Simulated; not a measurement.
Input (B3LYP-D3(BJ)/def2-TZVP):

Input:
```yaml
crystal:
  periodic: [false, false, false]
  atoms:
    - {symbol: C, position_ang: [-1.74321114, 0.11603542, -0.21609384]}
    - {symbol: C, position_ang: [-0.25253464, 0.07291692, -0.09242202]}
    - {symbol: C, position_ang: [0.47706533, -0.75890175, 0.69806081]}
    - {symbol: C, position_ang: [1.90309851, -0.61339888, 0.64588779]}
    - {symbol: C, position_ang: [2.23364429, 0.33300179, -0.18925090]}
    - {symbol: S, position_ang: [0.70878086, 1.17513470, -1.03301052]}
    - {symbol: H, position_ang: [-2.12944847, 1.10606485, 0.04204768]}
    - {symbol: H, position_ang: [-2.19751429, -0.61890267, 0.45204813]}
    - {symbol: H, position_ang: [-2.05856953, -0.10387108, -1.23996661]}
    - {symbol: H, position_ang: [-0.02437855, -1.49087557, 1.33070298]}
    - {symbol: H, position_ang: [3.16779823, 0.75574055, -0.51794471]}
basis:
  gaussian:
    orbitals: def2-TZVP
hamiltonian:
  xc: b3lyp
  dispersion: d3bj
total_charge: -1
relax: {f_tol: 0.002, max_steps: 150}
```

Output:

```
Functional definition: B3LYP
integrals: 0.16 GiB planned
1391 factors; their error is unknown
mean field: 1.45 GiB planned
mean field evaluation 1: about -16089.2800 eV, gradient 7.3e1 eV
mean field evaluation 2: about -16006.1480 eV, gradient 1.7e2 eV
mean field evaluation 4: about -16101.5310 eV, gradient 2.6e1 eV
mean field evaluation 8: about -16103.1993 eV, gradient 3.2e-1 eV
mean field evaluation 16: about -16103.2080 eV, gradient 8.2e-3 eV
mean field -16103.20804935 eV, -591.7819806673 hartree, gradient 3.9e-5 eV, S^2 0.000000; 0 other end points of the search recorded, 0 dependent functions left out
the calculation of the forces begins
reference -16103.20832921 eV, -591.7819909518 hartree; 26, 26 occupied and 196, 196 virtual orbitals, 1391 factors
relax step   1: F+E_penalty+E_count = -16103.73971281 eV  Δ(F+E_penalty+E_count) = +0.000e0 eV  max|allowed force component| = 1.260e0 eV/Å  Δτ_max = 0.0000 Å  (33 SCF iters, accepted)
these checks for a lower state are left out or cut short: starts, cluster_reference, orbital_swaps, neighbouring_geometries, increment
integrals: 0.16 GiB planned
1391 factors; their error is unknown
mean field: 1.45 GiB planned
mean field -16103.25540947 eV, -591.7837211195 hartree, gradient 9.9e-6 eV, S^2 0.000000; 0 other end points of the search recorded, 0 dependent functions left out
the calculation of the forces begins
reference -16103.25569009 eV, -591.7837314320 hartree; 26, 26 occupied and 196, 196 virtual orbitals, 1391 factors
relax step   2: F+E_penalty+E_count = -16103.78490189 eV  Δ(F+E_penalty+E_count) = -4.519e-2 eV  max|allowed force component| = 5.992e-1 eV/Å  Δτ_max = 0.0349 Å  (36 SCF iters, accepted)
these checks for a lower state are left out or cut short: starts, cluster_reference, orbital_swaps, neighbouring_geometries, increment
integrals: 0.16 GiB planned
1391 factors; their error is unknown
mean field: 1.45 GiB planned
mean field evaluation 32: about -16103.2839 eV, gradient 3.7e-4 eV
mean field -16103.28387497 eV, -591.7847672074 hartree, gradient 1.0e-5 eV, S^2 0.000000; 0 other end points of the search recorded, 0 dependent functions left out
the calculation of the forces begins
reference -16103.28415490 eV, -591.7847774945 hartree; 26, 26 occupied and 196, 196 virtual orbitals, 1391 factors
relax step   3: F+E_penalty+E_count = -16103.81278589 eV  Δ(F+E_penalty+E_count) = -2.788e-2 eV  max|allowed force component| = 5.185e-1 eV/Å  Δτ_max = 0.0320 Å  (35 SCF iters, accepted)
these checks for a lower state are left out or cut short: starts, cluster_reference, orbital_swaps, neighbouring_geometries, increment
integrals: 0.16 GiB planned
1391 factors; their error is unknown
mean field: 1.45 GiB planned
mean field -16103.29174174 eV, -591.7850563057 hartree, gradient 9.7e-6 eV, S^2 0.000000; 0 other end points of the search recorded, 0 dependent functions left out
the calculation of the forces begins
reference -16103.29202238 eV, -591.7850666189 hartree; 26, 26 occupied and 196, 196 virtual orbitals, 1391 factors
relax step   4: F+E_penalty+E_count = -16103.81989148 eV  Δ(F+E_penalty+E_count) = -7.106e-3 eV  max|allowed force component| = 2.910e-1 eV/Å  Δτ_max = 0.0388 Å  (35 SCF iters, accepted)
these checks for a lower state are left out or cut short: starts, cluster_reference, orbital_swaps, neighbouring_geometries, increment
integrals: 0.16 GiB planned
1391 factors; their error is unknown
mean field: 1.45 GiB planned
mean field -16103.29337573 eV, -591.7851163538 hartree, gradient 9.7e-6 eV, S^2 0.000000; 0 other end points of the search recorded, 0 dependent functions left out
the calculation of the forces begins
reference -16103.29365489 eV, -591.7851266129 hartree; 26, 26 occupied and 196, 196 virtual orbitals, 1391 factors
relax step   5: F+E_penalty+E_count = -16103.82188941 eV  Δ(F+E_penalty+E_count) = -1.998e-3 eV  max|allowed force component| = 4.121e-1 eV/Å  Δτ_max = 0.0447 Å  (35 SCF iters, accepted)
these checks for a lower state are left out or cut short: starts, cluster_reference, orbital_swaps, neighbouring_geometries, increment
integrals: 0.16 GiB planned
1391 factors; their error is unknown
mean field: 1.45 GiB planned
mean field -16103.30086086 eV, -591.7853914273 hartree, gradient 9.3e-6 eV, S^2 0.000000; 0 other end points of the search recorded, 0 dependent functions left out
the calculation of the forces begins
reference -16103.30114037 eV, -591.7854016989 hartree; 26, 26 occupied and 196, 196 virtual orbitals, 1391 factors
relax step   6: F+E_penalty+E_count = -16103.82968269 eV  Δ(F+E_penalty+E_count) = -7.793e-3 eV  max|allowed force component| = 4.098e-2 eV/Å  Δτ_max = 0.0208 Å  (36 SCF iters, accepted)
these checks for a lower state are left out or cut short: starts, cluster_reference, orbital_swaps, neighbouring_geometries, increment
integrals: 0.16 GiB planned
1391 factors; their error is unknown
mean field: 1.45 GiB planned
mean field -16103.30114335 eV, -591.7854018084 hartree, gradient 9.0e-6 eV, S^2 0.000000; 0 other end points of the search recorded, 0 dependent functions left out
the calculation of the forces begins
reference -16103.30142294 eV, -591.7854120833 hartree; 26, 26 occupied and 196, 196 virtual orbitals, 1391 factors
relax step   7: F+E_penalty+E_count = -16103.82981674 eV  Δ(F+E_penalty+E_count) = -1.341e-4 eV  max|allowed force component| = 1.956e-2 eV/Å  Δτ_max = 0.0048 Å  (37 SCF iters, accepted)
these checks for a lower state are left out or cut short: starts, cluster_reference, orbital_swaps, neighbouring_geometries, increment
integrals: 0.16 GiB planned
1391 factors; their error is unknown
mean field: 1.45 GiB planned
mean field evaluation 64: about -16103.2944 eV, gradient 5.8e-1 eV
mean field -16103.30118069 eV, -591.7854031810 hartree, gradient 9.0e-6 eV, S^2 0.000000; 0 other end points of the search recorded, 0 dependent functions left out
the calculation of the forces begins
reference -16103.30146031 eV, -591.7854134566 hartree; 26, 26 occupied and 196, 196 virtual orbitals, 1391 factors
relax step   8: F+E_penalty+E_count = -16103.82982687 eV  Δ(F+E_penalty+E_count) = -1.013e-5 eV  max|allowed force component| = 1.590e-2 eV/Å  Δτ_max = 0.0026 Å  (37 SCF iters, accepted)
these checks for a lower state are left out or cut short: starts, cluster_reference, orbital_swaps, neighbouring_geometries, increment
integrals: 0.16 GiB planned
1391 factors; their error is unknown
mean field: 1.45 GiB planned
mean field -16103.30117053 eV, -591.7854028074 hartree, gradient 9.0e-6 eV, S^2 0.000000; 0 other end points of the search recorded, 0 dependent functions left out
the calculation of the forces begins
reference -16103.30145016 eV, -591.7854130835 hartree; 26, 26 occupied and 196, 196 virtual orbitals, 1391 factors
relax step   9: F+E_penalty+E_count = -16103.82985608 eV  Δ(F+E_penalty+E_count) = -2.921e-5 eV  max|allowed force component| = 5.668e-3 eV/Å  Δτ_max = 0.0025 Å  (37 SCF iters, accepted)
these checks for a lower state are left out or cut short: starts, cluster_reference, orbital_swaps, neighbouring_geometries, increment
integrals: 0.16 GiB planned
1391 factors; their error is unknown
mean field: 1.45 GiB planned
mean field -16103.30117534 eV, -591.7854029843 hartree, gradient 9.0e-6 eV, S^2 0.000000; 0 other end points of the search recorded, 0 dependent functions left out
the calculation of the forces begins
reference -16103.30145496 eV, -591.7854132601 hartree; 26, 26 occupied and 196, 196 virtual orbitals, 1391 factors
relax step  10: F+E_penalty+E_count = -16103.82985764 eV  Δ(F+E_penalty+E_count) = -1.563e-6 eV  max|allowed force component| = 1.963e-3 eV/Å  Δτ_max = 0.0013 Å  (37 SCF iters, accepted)
integrals: 0.16 GiB planned
1391 factors; their error is unknown
mean field: 1.45 GiB planned
mean field evaluation 96: about -16103.2252 eV, gradient 5.3e0 eV
mean field -16103.30117534 eV, -591.7854029843 hartree, gradient 9.0e-6 eV, S^2 0.000000; 1 other end points of the search recorded, 0 dependent functions left out
the calculation of the forces begins
reference -16103.30145496 eV, -591.7854132601 hartree; 26, 26 occupied and 196, 196 virtual orbitals, 1391 factors
Total energy: -16103.83013726 eV, -591.8048419761 hartree
Atom 0 at    -1.749662     0.122462    -0.223928 Å, force    -0.000272    -0.000056    -0.000085 eV/Å
Atom 1 at    -0.258132     0.077151    -0.098326 Å, force    -0.000414    -0.000369     0.000134 eV/Å
Atom 2 at     0.487163    -0.754194     0.701469 Å, force    -0.001963     0.000390    -0.000389 eV/Å
Atom 3 at     1.925452    -0.628461     0.667863 Å, force     0.001496    -0.000009     0.000159 eV/Å
Atom 4 at     2.220671     0.357093    -0.213871 Å, force     0.000074     0.000054    -0.000184 eV/Å
Atom 5 at     0.772806     1.132439    -1.002191 Å, force     0.000284    -0.000054    -0.000013 eV/Å
Atom 6 at    -2.167151     1.097091     0.054594 Å, force     0.000043    -0.000382     0.000164 eV/Å
Atom 7 at    -2.192581    -0.628240     0.437574 Å, force     0.000476     0.000333    -0.000296 eV/Å
Atom 8 at    -2.093995    -0.089519    -1.242908 Å, force     0.000227     0.000136     0.000308 eV/Å
Atom 9 at    -0.032614    -1.477760     1.331764 Å, force    -0.000104    -0.000220     0.000301 eV/Å
Atom 10 at     3.172774     0.764883    -0.531981 Å, force     0.000154     0.000177    -0.000101 eV/Å
Dipole moment:    -1.024376     0.420818    -0.441361 e Å
```

It need not be the lowest isomer of its formula. Whether it binds its extra electron was not tested at this geometry.
